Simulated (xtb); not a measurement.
xtb input (GFN2-xTB):

```bash
xtb mol.xyz --gfn 2 --sp --chrg 0 --uhf 1
```
mol.xyz:
```
2

Ir    -0.00000000    -0.00000000    -0.11859591
C      0.00000000     0.00000000     1.52198079
```

End of the output:

```
         :::::::::::::::::::::::::::::::::::::::::::::::::::::
         ::                     SUMMARY                     ::
         :::::::::::::::::::::::::::::::::::::::::::::::::::::
         :: total energy              -5.701967495317 Eh    ::
         :: gradient norm              0.264784091313 Eh/a0 ::
         :: HOMO-LUMO gap              1.844043729404 eV    ::
         ::.................................................::
         :: SCC energy                -5.798853982938 Eh    ::
         :: -> isotropic ES           -0.008446836443 Eh    ::
         :: -> anisotropic ES          0.005158982381 Eh    ::
         :: -> anisotropic XC         -0.053456279332 Eh    ::
         :: -> dispersion             -0.000746705598 Eh    ::
         :: repulsion energy           0.096886487621 Eh    ::
         :: add. restraining           0.000000000000 Eh    ::
         :: total charge              -0.000000000000 e     ::
         :::::::::::::::::::::::::::::::::::::::::::::::::::::

           -------------------------------------------------
          |                Property Printout                |
           -------------------------------------------------

    * Orbital Energies and Occupations

         #    Occupation            Energy/Eh            Energy/eV
      -------------------------------------------------------------
         1        2.0000           -0.5486749             -14.9302
         2        2.0000           -0.3761776             -10.2363
         3        2.0000           -0.3761776             -10.2363
Note: The following floating-point exceptions are signalling: IEEE_DENORMAL
normal termination of xtb
         4        2.0000           -0.3488085              -9.4916
         5        2.0000           -0.3488085              -9.4916
         6        2.0000           -0.3435459              -9.3484
         7        1.0000           -0.3207744              -8.7287 (HOMO)
         8                         -0.2530070              -6.8847 (LUMO)
         9                         -0.2530070              -6.8847
        10                         -0.0140146              -0.3814
        11                          0.0031983               0.0870
        12                          0.0031983               0.0870
        13                          0.7506295              20.4257
      -------------------------------------------------------------
                  HL-Gap            0.0677674 Eh            1.8440 eV
             Fermi-level           -0.3095236 Eh           -8.4226 eV

     #   Z          covCN         q      C6AA      α(0)
     1  77 Ir       0.930     0.143   415.063    41.627
     2   6 C        0.930    -0.143    40.180    10.619

 Mol. C6AA /au·bohr⁶  :        710.467019
 Mol. C8AA /au·bohr⁸  :      61200.658548
 Mol. α(0) /au        :         52.246425

Wiberg/Mayer (AO) data.
largest (>0.10) Wiberg bond orders for each atom

 ---------------------------------------------------------------------------
     #   Z sym  total        # sym  WBO       # sym  WBO       # sym  WBO
 ---------------------------------------------------------------------------
     1  77 Ir   3.435 --     2 C    3.435
     2   6 C    3.435 --     1 Ir   3.435
 ---------------------------------------------------------------------------

Topologies differ in total number of bonds
Writing topology from bond orders to xtbtopo.mol

molecular dipole:
                 x           y           z       tot (Debye)
 q only:        0.000       0.000      -0.443
   full:        0.000       0.000      -3.124       7.941
molecular quadrupole (traceless):
                xx          xy          yy          xz          yz          zz
 q only:        0.587       0.000       0.587       0.000       0.000      -1.174
  q+dip:       -0.653       0.000      -0.653       0.000       0.000       1.307
   full:       -0.063      -0.000      -0.063       0.000       0.000       0.125

           -------------------------------------------------
          | TOTAL ENERGY               -5.701967495317 Eh   |
          | GRADIENT NORM               0.264784091313 Eh/α |
          | HOMO-LUMO GAP               1.844043729404 eV   |
           -------------------------------------------------

------------------------------------------------------------------------
------------------------------------------------------------------------
 total:
 SCF:
```
